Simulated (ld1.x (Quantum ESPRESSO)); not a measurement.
# Configuration tests for Zr (TM)

```json
{
  "Element": "Zr (Z = 40)",
  "Generator": "ld1.x (Quantum ESPRESSO) 7.5",
  "Type": "norm-conserving Troullier–Martins (Kleinman–Bylander form)",
  "Functional": "PBE",
  "Relativity": "scalar-relativistic",
  "Frozen core": "[Ar] 3d10",
  "Valence charge": "12",
  "Reference configuration": "4s2 4p6 4d2 5s1 5p1",
  "Partial waves": "4s (bound): rc 1.20 bohr; 4p (bound): rc 1.60 bohr; 4d (bound): rc 2.75 bohr",
  "Local potential": "all-electron potential smoothed inside 1.25 bohr (lloc = -1)",
  "Core correction": "a·sin(br)/r model core inside 0.85 bohr"
}
```

Occupied shells without a wave of their own: 5p, 5s. They enter only through the test configuration that unscreens the potential, and ld1.x also counts them in the model core charge.

Energies are relative to the spin-unpolarised reference configuration 4s2 4p6 4d2 5s1 5p1; without spin polarisation the order of configurations can differ from experiment.

ld1.x takes every shell without a wave as core, so the model core holds the 5p, 5s electrons as well and exchange and correlation see them twice. This cancels in the reference configuration, but the file is broken for other ones, and its errors say nothing about a proper core correction.

```csv
valence configuration,charge,ΔE all-electron (eV),error AE − PS (meV)
4s2 4p6 4d2 5s2 5p0,0,-3.041,+326
4s2 4p6 4d2 5s1 5p0,+1,4.096,-189
4s2 4p6 4d2 5s0 5p0,+2,17.036,-1292
4s1 4p6 4d2 5s2 5p0,+1,57.485,+810
4s2 4p6 4d2 5s0 5p2,0,3.173,-463
4s2 4p6 4d3 5s0 5p0,+1,4.479,-709
4s2 4p6 4d0 5s0 5p0,+4,73.881,-2447
```

These tests converged, but a pseudo level misses the all-electron one widely, so the file describes the atom poorly there or has found another state: 4s2 4p6 4d0 5s0 5p0: empty 5s by 3.4 eV (a node warning on the way).

The potential misses its own reference levels by up to 0.4 eV.

The calculation behind this took 4.8 s (wall time) on one thread (processor not recorded).
